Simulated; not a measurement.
`N#C[SiH2]P` + `CCO` → `CCOC#N` + `[SiH3]P`  (substitution at a C–Si bond)

Computed with an electronic-structure code on PBE0-D4/def2-TZVP structures; ΔE is electronic, products minus reactants. CBS: MP2 limit from def2 TZ/QZ plus the TZ coupled-cluster correction, frozen cores. This one scheme is used for every species. Functionals use def2-TZVPP. One conformer a species, not always the lowest.

```tsv
level	ΔE (kJ/mol)
B97M-V	90.3
revPBE	89.5
CCSD/def2-SVP	89.2
HF/def2-QZVPP	98.0
```

Question: What does CCSD(T)/CBS give? (Best estimate.)

Answer: the program gave: +109.0 kJ/mol. The listed levels differ from it by -18.7, -19.5, -19.8, -11.0 kJ/mol.

Largest T1 diagnostic among the species: 0.014.

From PBE to PBE0 (25 % exact exchange), in def2-TZVPP and without D4, ΔE moves by +4.2 kJ/mol. At CCSD(T), def2-SVP lies −22.2 kJ/mol from the extrapolated value and def2-TZVPP −4.7 kJ/mol.

CCSD(T)/CBS has its own doubt, a few kJ/mol and more with outer-core shells, so smaller differences from it don't rank the levels.

Wall times of runs on species here: PBE0-D4/def2-TZVP vibrational analysis (4 runs), 63 s to 1.8 min each. They ran on 2 threads of AMD EPYC 9R45 or Arm Neoverse V1 (where recorded). Some shared hosts; development build.
